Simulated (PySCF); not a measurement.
H₂Zn (SMILES [ZnH2]), singlet, at a GFN2-xTB geometry (such geometries of metal compounds can be far from the true shape).

The PySCF input:
```python
from pyscf import gto, scf, dft, solvent

mol = gto.M(
    atom='''
Zn    0.00000000    0.00000000    0.00000000
H    -0.00000000   -0.00000000   -1.49925462
H     0.00000000    0.00000000    1.49925462
''',
    basis='def2-tzvp',
    verbose=4,
)

mf = dft.RKS(mol)
mf.xc = 'm062x'
mf.kernel()
```

Problem. What does this run give for the dipole moment, nuclear repulsion energy, number of basis functions, total energy, HOMO-LUMO gap?

Solution. 
The dipole moment is 0.00 D, the nuclear repulsion energy comes out as 21.3541 Eh and the number of basis functions is 60. The total energy comes out as -1780.5232 Eh. The HOMO-LUMO gap is 8.89 eV.
